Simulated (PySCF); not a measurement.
C4H9S, charge -1, singlet, geometry from GFN2-xTB (a state made from the parent by changing its charge) (in this run its highest filled SCF level lies above zero, so its values depend strongly on the basis, on diffuse functions most of all). Base run: B3LYP/STO-3G (PySCF).

Geometry (Å):
```xyz
14

C     -0.7173     0.9644    -1.1313
C     -0.0671    -0.1118    -0.2577
C      1.2031    -0.6218    -0.9435
C     -1.0457    -1.2749    -0.0745
S      0.3557     0.5922     1.3654
H     -0.9848     0.5713    -2.1190
H     -1.6172     1.3394    -0.6457
H     -0.0306     1.8002    -1.2588
H      1.6771    -1.3816    -0.3236
H      0.9822    -1.0534    -1.9267
H      1.9089     0.1982    -1.0692
H     -1.3212    -1.7223    -1.0366
H     -1.9489    -0.9221     0.4216
H     -0.5941    -2.0412     0.5541
```
Charge -1, spin multiplicity 1.
All else is at PySCF's defaults.
Base energy -549.56447 Eh.

The base run was repeated with changes; each row names its change, and settings that it needs were set with it.

```tsv
change	ΔE vs base (mEh)	grid points	electrons on the grid
base	0.000	163624	49.99996
grids.becke_scheme = stratmann	0.001	163624	49.99996
grids.prune = off	0.000	261224	49.99996
small_rho_cutoff = 0	0.000	163624	49.99996
grids.radi_method = mura_knowles	0.000	156064	49.99996
grids.level = 4	-0.007	284496	49.99999
grids.level = 7	-0.007	882856	50.00000
grids.atom_grid = (30, 110)	0.616	34464	50.00042
grids.prune = dft.gen_grid.treutler_prune	-0.003	142144	49.99997
grids.radi_method = delley	0.000	176488	49.99996
grids.level = 0	-19.974	11552	49.99402
```
